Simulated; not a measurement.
Values are calculated unless marked as measured or tabulated.
All-electron atom: the arsenic ion As2+ in [Ar] 3d9.5 4s2 4p1.5 (fractional occupations, a model configuration). Code: a radial shooting solver on a logarithmic mesh with Libxc functionals. Model: Dirac Kohn-Sham, LDA (Slater exchange, Perdew-Wang correlation), spin-unpolarised, spherical densities, point nucleus; open shells are shared between the two j in proportion to 2j + 1.

Normalised radial functions P(r) = r R(r) (large component), r in bohr:

| r | 3d3/2 | 4p1/2 |
|---|---|---|
| 0.003396 | 0.0000 | 0.0020 |
| 0.005067 | 0.0001 | 0.0040 |
| 0.007559 | 0.0002 | 0.0078 |
| 0.01128 | 0.0008 | 0.0153 |
| 0.01682 | 0.0023 | 0.0296 |
| 0.0251 | 0.0068 | 0.0553 |
| 0.03744 | 0.0194 | 0.0973 |
| 0.05585 | 0.0529 | 0.1548 |
| 0.08332 | 0.1332 | 0.2086 |
| 0.1253 | 0.3059 | 0.2049 |
| 0.1869 | 0.5958 | 0.0741 |
| 0.2789 | 0.9565 | -0.1757 |
| 0.416 | 1.2028 | -0.3553 |
| 0.6206 | 1.1333 | -0.2080 |
| 0.9259 | 0.7762 | 0.2559 |
| 1.381 | 0.3652 | 0.6894 |
| 2.061 | 0.1040 | 0.7342 |
| 3.074 | 0.0142 | 0.4113 |
| 4.586 | 0.0006 | 0.1061 |
| 6.841 | 0.0000 | 0.0095 |

3d3/2: eigenvalue -68.458 eV, 0 radial nodes, <r> = 0.660 bohr, 90 % of the charge inside 1.10 bohr. 4p1/2: eigenvalue -24.453 eV, 2 radial nodes at r = 0.213, 0.758 bohr, <r> = 2.05 bohr, 90 % of the charge inside 3.07 bohr.

The run behind this took 0.15 s of wall time on one thread (processor not recorded).
